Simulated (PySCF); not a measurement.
Values are calculated unless marked as measured or tabulated.
## AlGeH2O3F2

The system: AlGeH2O3F2, a small molecule (built as: Ge site whose three back bonds go to F, F, OAl(OH)2); neutral, doublet. The structure, one conformer, was relaxed in the gas phase by PBE0-D3(BJ)/def2-SVP. No frequency run checks that it is a minimum.

SMILES: [OH][Al]([OH])[O][Ge]([F])[F]

```
atom   x (Å)   y (Å)   z (Å)
 Ge1   1.057   0.758  -1.856
  F2   2.520  -0.156  -2.073
  F3   0.263   0.690  -3.399
  O4   0.064  -0.118  -0.726
 Al5  -0.475  -0.121   0.896
  O6  -1.368  -1.414   1.512
  O7  -0.082   1.221   1.843
  H8  -1.605  -2.208   1.031
  H9  -0.330   1.327   2.763
```

EPR values by unrestricted B3LYP, IGLO-III on Al F O, def2-TZVP-core on Ge, pcH-1 on H (-core: s and p functions uncontracted, three tight s functions added).

**Question.** Predict g and the largest hyperfine couplings. Where does the spin sit?

**Answer.** g = 1.9934, 1.9973, 2.0023. The spin sits on Ge1 (74 %, bonded to 2 F + 1 O) by Mulliken populations.
| atom | isotope | isotropic (MHz) | dipolar, principal values (MHz) |
| --- | --- | --- | --- |
| F3 | 19F | 300.4 | -193.5, -192.0, 385.5 |
| F2 | 19F | 295.0 | -190.6, -189.0, 379.6 |
| Ge1 | 73Ge | -583.2 | -40.6, 20.1, 20.5 |
| O4 | 17O | -51.1 | -50.5, 25.2, 25.3 |
| Al5 | 27Al | -4.6 | -1.3, -0.5, 1.8 |
| O6 | 17O | -0.4 | -2.2, 1.1, 1.1 |

**Question.** How do the isotropic couplings move with BHandHLYP?

**Answer.** F3 300.4 to 336.5 MHz, F2 295.0 to 331.8 MHz, Ge1 -583.2 to -613.8 MHz, O4 -51.1 to -57.3 MHz.

Hyperfine couplings lack scalar relativity, which matters from Cu on.

Of two timed runs behind this (inputs of 9 atoms), the shorter took 3.4 min of wall time and the longer 3.6 min, on one thread of Intel Xeon Platinum 8375C. The hosts were shared with other jobs.
